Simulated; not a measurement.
Cm33+, 63 electrons, occupied as [Kr] 4d10 4f14 5s2 5p1. All-electron calculation, scalar-relativistic Kohn-Sham, SCAN, spin-polarised, spherical densities, finite nucleus; open shells are filled with parallel spins first (spin-orbit coupling, left out, can overturn this in heavy ions); meta-GGA in the generalised Kohn-Sham scheme; Fermi nuclear charge, rms radius 5.8153 fm. Program: a radial shooting solver on a logarithmic mesh with Libxc functionals.

Radial electron density D(r) = 4 pi r^2 rho(r):

| r (bohr) | D(r) (e/bohr) | spin D(r) |
|---|---|---|
| 0.001142 | 32.57 | -0.0000835 |
| 0.001298 | 37.96 | -0.0000660 |
| 0.001475 | 44.05 | -0.0000293 |
| 0.001676 | 50.87 | 0.0000375 |
| 0.001921 | 58.90 | 0.000160 |
| 0.002183 | 67.18 | 0.000348 |
| 0.002481 | 76.08 | 0.000645 |
| 0.002842 | 86.06 | 0.00114 |
| 0.00323 | 95.75 | 0.00185 |
| 0.003672 | 105.4 | 0.00291 |
| 0.004173 | 114.8 | 0.00447 |
| 0.004781 | 123.8 | 0.00691 |
| 0.005434 | 131.0 | 0.0103 |
| 0.006176 | 136.5 | 0.0150 |
| 0.007019 | 139.8 | 0.0216 |
| 0.008042 | 140.6 | 0.0314 |
| 0.00914 | 139.0 | 0.0440 |
| 0.01039 | 135.4 | 0.0604 |
| 0.01181 | 130.5 | 0.0816 |
| 0.01353 | 125.6 | 0.109 |
| 0.01537 | 122.6 | 0.140 |
| 0.01747 | 123.1 | 0.174 |
| 0.02002 | 128.7 | 0.209 |
| 0.02275 | 139.1 | 0.238 |
| 0.02586 | 153.4 | 0.254 |
| 0.02939 | 169.1 | 0.251 |
| 0.03367 | 183.2 | 0.220 |
| 0.03827 | 190.1 | 0.164 |
| 0.04349 | 188.2 | 0.0926 |
| 0.04943 | 178.2 | 0.0266 |
| 0.05664 | 163.3 | -0.00245 |
| 0.06437 | 152.1 | 0.0386 |
| 0.07316 | 149.6 | 0.154 |
| 0.08382 | 158.5 | 0.323 |
| 0.09526 | 172.7 | 0.451 |
| 0.1083 | 182.9 | 0.461 |
| 0.1231 | 180.0 | 0.320 |
| 0.141 | 160.8 | 0.0890 |
| 0.1602 | 136.1 | -0.0226 |
| 0.1821 | 117.9 | 0.118 |
| 0.207 | 114.1 | 0.491 |
| 0.2371 | 122.5 | 0.869 |
| 0.2695 | 129.8 | 0.876 |
| 0.3063 | 125.0 | 0.476 |
| 0.3482 | 105.5 | 0.0242 |
| 0.3989 | 76.23 | 0.0636 |
| 0.4533 | 50.19 | 0.838 |
| 0.5152 | 30.91 | 1.88 |
| 0.5903 | 17.66 | 2.53 |
| 0.6709 | 9.829 | 2.34 |
| 0.7625 | 4.855 | 1.60 |
| 0.8667 | 1.983 | 0.811 |
| 0.9929 | 0.5810 | 0.281 |
| 1.128 | 0.1343 | 0.0739 |
| 1.283 | 0.02203 | 0.0135 |
| 1.458 | 0.002454 | 0.00166 |
| 1.67 | 0.0001479 | 0.000110 |

D(r) has 4 maxima, at r = 0.00785, 0.0398, 0.113, 0.276 bohr, and minima at 0.0161, 0.0709, 0.200 bohr, inside which lie 1.82, 10.82, 30.50 electrons.

Cost: the calculation behind this took 0.24 s on one thread (processor not recorded).
